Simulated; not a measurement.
Results of a calculation; reference values are marked as such.
How relativity changes the ionisation of the uranium ion U2+ ([Rn] 5f4) to U3+ ([Rn] 5f3). Spin-unpolarised spherical Kohn-Sham, LDA (Slater exchange, Perdew-Wang correlation), point nucleus unless stated (finite: rms radius 5.8571 fm), a radial shooting solver on a logarithmic mesh with Libxc functionals. A level marked "c x" has the speed of light scaled by that factor and shares open shells by 2j + 1; other Dirac levels either fill j = l - 1/2 first or share by 2j + 1.

level                               E(U2+) (hartree)  E(U3+) (hartree)  IE (eV)   HOMO  <r> HOMO (bohr)
non-rel.                                 -25657.9888       -25657.0727   24.929     5f            1.357
scalar-rel.                              -27964.4425       -27963.7204   19.651     5f            1.538
scalar-rel., finite nucleus              -27946.8491       -27946.1267   19.658     5f            1.538
Dirac, 2j+1 shares                       -28068.1006       -28067.3859   19.449  5f7/2            1.572
Dirac, low j first                       -28068.1653       -28067.4411   19.709  5f5/2            1.530
Dirac, 2j+1 shares, finite nucleus       -28050.1609       -28049.4459   19.457  5f7/2            1.571
Dirac, c x 1.25                          -27046.2267       -27045.4426   21.335  5f7/2            1.478
Dirac, c x 3                             -25870.4744       -25869.5818   24.290  5f7/2            1.375
Dirac, c x 100                           -25658.1757       -25657.2596   24.928  5f7/2            1.357

NIST Atomic Spectra Database: 19.8 eV (measured). The relativistic part of the total energy of U2+ is -2392 hartree (Dirac, 2j+1 shares, finite nucleus), 9.3 % of the non-relativistic value. Spin polarisation and multiplet splitting of open shells are left out at every level.

Beside tabulated values, note that relativity, absent from the non-relativistic runs, is large for the heavy elements, and spin-unpolarised runs miss the spin-polarisation part of the exchange energy of open shells, and scalar-relativistic runs lack spin-orbit coupling.

Timing: 18 timed runs behind this took 0.15 to 0.26 s of wall time each (median 0.23 s), on one thread (processor not recorded).
